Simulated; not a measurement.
Reactions of GeH$_{10}$Si$_{3}$ (`[SiH3][SiH2][GeH2][SiH3]`).

Calculated with an electronic-structure code (gas phase, PBE0-D4/def2-TZVP geometries, no zero-point term in ΔE). CCSD(T)/CBS adds triple-zeta CCSD(T) − MP2 to the extrapolated MP2 energy (def2 sets, frozen cores). This one scheme is used for every species. Functionals use def2-TZVPP. Elements past krypton have def2 core potentials. For Ge, In outer-core shells are correlated without core-valence functions, which leaves a few kJ/mol of doubt a bond. Scalar relativity is left out up to krypton. Each species was taken in one conformer, which may not be the lowest.

```json
{"reaction": "`[SiH3][SiH2][GeH2][SiH3]` + H₂O → `[OH][GeH2][SiH3]` + `[SiH3][SiH3]`", "r2SCAN-D4 (kJ/mol)": "15", "CCSD(T)/CBS(def2) (kJ/mol)": "21"}
{"reaction": "`[SiH3][SiH2][GeH2][SiH3]` + `BN[SiH3]` → `BN([SiH3])[SiH3]` + `[SiH3][GeH2][SiH3]`", "r2SCAN-D4 (kJ/mol)": "-23", "CCSD(T)/CBS(def2) (kJ/mol)": "-31"}
{"reaction": "`[SiH3][SiH2][GeH2][SiH3]` + `[OH][In]([SH])[O][SiH3]` → `[SiH3][O][In]([SH])[O][SiH3]` + `[SiH3][SiH2][GeH3]`", "r2SCAN-D4 (kJ/mol)": "-71", "CCSD(T)/CBS(def2) (kJ/mol)": "-77"}
{"reaction": "`[SiH3][SiH2][GeH2][SiH3]` + `CO[SiH](O)Cl` → `[SiH3][GeH2][SiH2]Cl` + `CO[SiH](O)[SiH3]`", "r2SCAN-D4 (kJ/mol)": "45", "CCSD(T)/CBS(def2) (kJ/mol)": "42"}
{"reaction": "`[SiH3][SiH2][GeH2][SiH3]` → `[SiH3][SiH2][GeH3]` + `[SiH2]`", "r2SCAN-D4 (kJ/mol)": "281", "CCSD(T)/CBS(def2) (kJ/mol)": "261"}
{"reaction": "`[SiH3][SiH2][GeH2][SiH3]` + `O[SiH3]` → `[SiH3]O[SiH2][SiH3]` + `[SiH3][GeH3]`", "r2SCAN-D4 (kJ/mol)": "-64", "CCSD(T)/CBS(def2) (kJ/mol)": "-66"}
{"reaction": "`[SiH3][SiH2][GeH2][SiH3]` + H–F → `[F][GeH2][SiH2][SiH3]` + SiH₄", "r2SCAN-D4 (kJ/mol)": "-30", "CCSD(T)/CBS(def2) (kJ/mol)": "-21"}
{"reaction": "`[SiH3][SiH2][GeH2][SiH3]` → `[SiH3][GeH2][SiH3]` + `[SiH2]`", "r2SCAN-D4 (kJ/mol)": "269", "CCSD(T)/CBS(def2) (kJ/mol)": "245"}
{"reaction": "`[SiH3][SiH2][GeH2][SiH3]` + H–F → `F[SiH2][GeH2][SiH3]` + SiH₄", "r2SCAN-D4 (kJ/mol)": "-110", "CCSD(T)/CBS(def2) (kJ/mol)": "-109"}
{"reaction": "`[SiH3][SiH2][GeH2][SiH3]` + `O=C=C[SiH3]` → `O=C=C([SiH3])[SiH3]` + `[SiH3][GeH2][SiH3]`", "r2SCAN-D4 (kJ/mol)": "-24", "CCSD(T)/CBS(def2) (kJ/mol)": "-29"}
```

Largest T1 diagnostic: 0.016, for `O=C=C[SiH3]`.

Wall-clock times of runs on species here (2 to 14 atoms): PBE0-D4/def2-TZVPP single point (23 runs), 0.15 to 9.5 s each on 2 to 4 threads, plus one NVIDIA H100 GPU for one of the runs; r2SCAN-D4/def2-TZVPP single point (23 runs), 0.45 to 11 s each on 2 to 4 threads, plus one NVIDIA H100 GPU for one of the runs; CCSD(T)/def2-TZVPP single point (23 runs), 0.25 s to 16 min each on 2 to 4 threads, plus one NVIDIA H100 GPU for 2 of the runs; PBE0-D4/def2-TZVP vibrational analysis (18 runs), 0.8 s to 5 min each on 2 to 4 threads. They ran on various AMD EPYC, Arm Neoverse and Intel Xeon processors (where recorded). Some hosts and some GPUs were shared with other jobs. The program was a development build.
